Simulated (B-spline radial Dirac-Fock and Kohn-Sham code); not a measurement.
The computed values come from an atomic code on a B-spline grid: ΔSCF Dirac-Fock with Breit, self-energy and vacuum polarisation, finite nucleus, configuration average. Free neutral atoms.

**Question.** Order these X-ray lines by photon energy, lowest first.
A. Pb Kβ2''
B. Ra Kβ2''
C. Cf Kβ2''
D. Md Kβ1
E. Fr Kβ2''
F. Bi Kβ2'

**Answer.** A (87229.4 eV), F (89837.5 eV), E (100114.9 eV), B (102844.6 eV), C (133305.4 eV), D (139959.3 eV).
